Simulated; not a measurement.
Someone proposes this structure and relaxes it. [ReO(OH)4]+, start shape: pentagonal planar.

```xyz
10

Re     0.0837    -0.2575     0.1758
O      2.1728    -0.2575     0.1758
H      2.5827    -0.2575     1.0549
O      0.7292     1.7293     0.1758
H      0.8559     2.1192    -0.7033
O     -1.6064     0.9704     0.1758
H     -1.9381     1.2114    -0.7033
O     -1.6064    -1.4855     0.1758
H     -1.9381    -1.7264    -0.7033
O      0.6647    -2.0457     0.1758
```
Charge +1, spin multiplicity 1.

The numbers are results of PBE0-D3(BJ)/def2-TZVP with def2 ECPs, restricted, not measurements.

After 31 energy evaluations the energy has fallen by 6.51 eV and it rearranges, and the centre is five-coordinate with largest angles of 142° and 131°, with a short O···O contact of 1.43 Å. Against the intended bonding: Newly counted as bonds: O2–O10 (2.34 → 1.43 Å). The end point (C1): minimum.

Final distances Re1–O2 2.154 Å, Re1–O4 1.837 Å, Re1–O6 1.809 Å, Re1–O8 1.815 Å, Re1–O10 1.895 Å; angles at Re1 41, 78, 88, 98, 101, 103, 119, 129, 131, 142°.

Another start of this set ends 3.37 eV lower at this level (square pyramidal; C1). Spin–orbit coupling is left out, which matters for heavy atoms. Bonds are judged by distance (1.2 times the sum of covalent radii, 1.32 for bridging hydrogen, 1.5 where pieces are held stiffly; atoms across a flat four-ring of two O, N, S or halogen bridges, and doubly bridged s-block atoms, are not joined).
